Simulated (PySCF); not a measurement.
**Two-component Hartree-Fock for Bh⁷⁰⁺ (bohrium, charge +70)**

Start: [Kr] 4d1; 4d3/2 filled at m_j = +3/2. Calculated with PySCF 2.14 in an even-tempered Gaussian basis (15 s from 14 bohr⁻², ratio 2.8; 14 p from 19 bohr⁻², ratio 2.8; 9 d from 19 bohr⁻², ratio 2.8; 3 f from 66 bohr⁻², ratio 3): generalised Hartree-Fock with the X2C-1e Hamiltonian and a Gaussian nucleus; one run each with spin-orbit coupling (SO) switched off, then screened by Boettger's factors.

| spinor shell | electrons | ε, spin-free (eV) | ε, screened SO (eV) | weight of nominal j (screened SO) | rms radius, screened SO (bohr) |
| --- | --- | --- | --- | --- | --- |
| 1s1/2 | 2 | -174704.6 | -174476.9 | 1.000 | 0.0118 |
| 2s1/2 | 2 | -38624.1 | -38547.6 | 1.000 | 0.0483 |
| 2p1/2 | 2 | -31111.6 | -37521.4 | 1.000 | 0.0397 |
| 2p3/2 | 4 | -31111.6 | -29138.2 | 1.000 | 0.0514 |
| 3s1/2 | 2 | -13484.7 | -13457.2 | 1.000 | 0.123 |
| 3p1/2 | 2 | -11416.0 | -12997.9 | 1.000 | 0.116 |
| 3p3/2 | 4 | -11416.0 | -10902.0 | 1.000 | 0.137 |
| 3d3/2 | 4 | -10017.8 | -10239.5 | 1.000 | 0.118 |
| 3d5/2 | 6 | -10017.8 | -9851.7 | 1.000 | 0.123 |
| 4s1/2 | 2 | -6363.2 | -6353.4 | 1.000 | 0.257 |
| 4p1/2 | 2 | -5624.2 | -6158.0 | 1.000 | 0.250 |
| 4p3/2 | 4 | -5624.2 | -5446.3 | 1.000 | 0.278 |
| 4d3/2 | 1 | -5091.0 | -5167.7 | 1.000 | 0.266 |

| quantity | spin-free | screened SO |
| --- | --- | --- |
| E (hartree) | -37048.36194 | -37308.58990 |
| M_J | 3/2 | 3/2 |
| ⟨J²⟩ | 4.114 | 3.750 |
| ⟨L²⟩ | 6.000 | 6.450 |
| ⟨S²⟩ | 0.750 | 1.200 |

Each row is a mean over spinors that exchange with the open shell spreads, by up to 21.508 eV (4p1/2).

Breit and QED terms are absent; they matter most for the inner s and p1/2 levels.

Densities and radii are taken from the X2C orbitals without a picture-change correction, which distorts them close to the nucleus.

Without spin-orbit coupling the j labels of p, d and f shells carry no meaning; the spin-free column gives the mean over the occupied spinors of each nl shell, and its ⟨J²⟩ belongs to a mixture of degenerate components.
